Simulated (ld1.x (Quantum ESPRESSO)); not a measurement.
## Plane-wave convergence, RRKJ potential for Es (Z = 99)

```
Element                 : einsteinium
Generator               : ld1.x (Quantum ESPRESSO) 7.5
Type                    : norm-conserving RRKJ (Kleinman–Bylander form)
Functional              : PBEsol
Relativity              : scalar-relativistic
Frozen core             : [Xe] 4f14 5d10
Valence charge          : 21
Reference configuration : 5f11 6s2 6p6 6d0 7s1 7p0 (charge +1)
Partial waves           : 6p (bound): rc 2.00 bohr; 6d (bound, empty): rc 2.40 bohr; 5f (bound): rc 0.95 bohr; 6s (bound): rc 1.85 bohr
Local potential         : the s channel
Core correction         : none
```

Occupied shells without a wave of their own: 7s. They enter only through the test configuration that unscreens the potential.

The pseudo-atom Hamiltonian at the reference potential is diagonalised in spherical Bessel functions j_l(qr) that vanish at 20 bohr, with q² up to the cutoff. All-electron valence levels (Ry): 6p -2.3048, 7p -0.3716, 6d -0.4666, 5f -0.8300, 6s -4.7802, 7s -0.6946.

Q: How do the lowest levels (Ry) of each channel move with the cutoff, and are there ghosts?

A:

| cutoff (Ry) | p #1 | p #2 | d #1 | f #1 | f #2 | s #1 | s #2 | Σ f·Δε (mRy) |
| --- | --- | --- | --- | --- | --- | --- | --- | --- |
| 8 | -2.2142 | -0.3637 | -0.4514 | -0.0705 | 0.0226 | -4.5252 | -0.7323 | 9433.7 |
| 18 | -2.2608 | -0.3709 | -0.4652 | -0.0712 | 0.0207 | -4.7373 | -0.7447 | 8710.4 |
| 35 | -2.3045 | -0.3747 | -0.4666 | -0.0717 | 0.0188 | -4.7685 | -0.7548 | 8369.4 |
| 55 | -2.3048 | -0.3747 | -0.4666 | -0.0733 | 0.0134 | -4.7796 | -0.7557 | 8327.9 |
| 90 | -2.3048 | -0.3747 | -0.4666 | -0.5096 | -0.0677 | -4.7801 | -0.7559 | 3526.6 |
| 140 | -2.3048 | -0.3747 | -0.4666 | -0.8202 | -0.0687 | -4.7802 | -0.7559 | 109.6 |
| 230 | -2.3048 | -0.3747 | -0.4666 | -0.8299 | -0.0687 | -4.7802 | -0.7559 | 3.3 |
| 400 | -2.3048 | -0.3747 | -0.4666 | -0.8302 | -0.0687 | -4.7802 | -0.7559 | 0.0 |

Result: no extra level below or beside the all-electron valence levels (p, d, f, s tested); 10 mRy is reached at 180 Ry and 1 mRy at over 300 Ry.

The potential misses its own reference levels by up to 0.8 eV. Its largest configuration-test error is -1663 meV.

Time and hardware: the run behind this took 11 s of wall time on one thread (processor not recorded).
